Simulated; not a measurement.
The strontium ion Sr3+, 35 electrons, occupied as [Ar] 3d10 4s2 4p5.

All-electron calculation, Dirac Kohn-Sham, PBE, spin-unpolarised, spherical densities, finite nucleus; open shells fill j = l - 1/2 first; Fermi nuclear charge, rms radius 4.224 fm. Program: a radial shooting solver on a logarithmic mesh with Libxc functionals.

Energy parts (eV):
total: -86466.100
kinetic: 89069.652
electron-nucleus: -207623.174
Hartree: 34924.062
exchange-correlation: -2836.640

Orbitals (lengths in bohr, moments of r in powers of bohr; r(90%) holds 90 % of the orbital's charge):
orbital,occ.,eigenvalue (eV),<r^2>,r(90%)
1s1/2,2,-15961.44,0.002067,0.0701
2s1/2,2,-2187.281,0.03501,0.267
2p1/2,2,-1993.320,0.02669,0.241
2p3/2,4,-1924.905,0.02810,0.247
3s1/2,2,-363.8083,0.2776,0.730
3p1/2,2,-293.3537,0.2817,0.746
3p3/2,4,-282.8556,0.2936,0.762
3d3/2,4,-159.2113,0.2990,0.803
3d5/2,6,-157.3769,0.3033,0.808
4s1/2,2,-68.9670,1.987,1.93
4p1/2,2,-50.9973,2.479,2.18
4p3/2,3,-49.7099,2.572,2.22

The highest occupied level is 4p3/2 at -49.710 eV. For comparison, the ionisation energy in NIST's Atomic Spectra Database is 56.280 eV (semi-empirical). In exact Kohn-Sham theory the highest level is minus the ionisation energy, but local and semilocal functionals leave it too shallow, through self-interaction and a potential that decays too fast; potentials with the right tail come closer. The electron density at the nucleus is 6.098e+04 e/bohr^3.

Beside tabulated values, note that spin-unpolarised runs miss the spin-polarisation part of the exchange energy of open shells.

Cost: the calculation behind this took 0.13 s of wall time on one thread (processor not recorded).
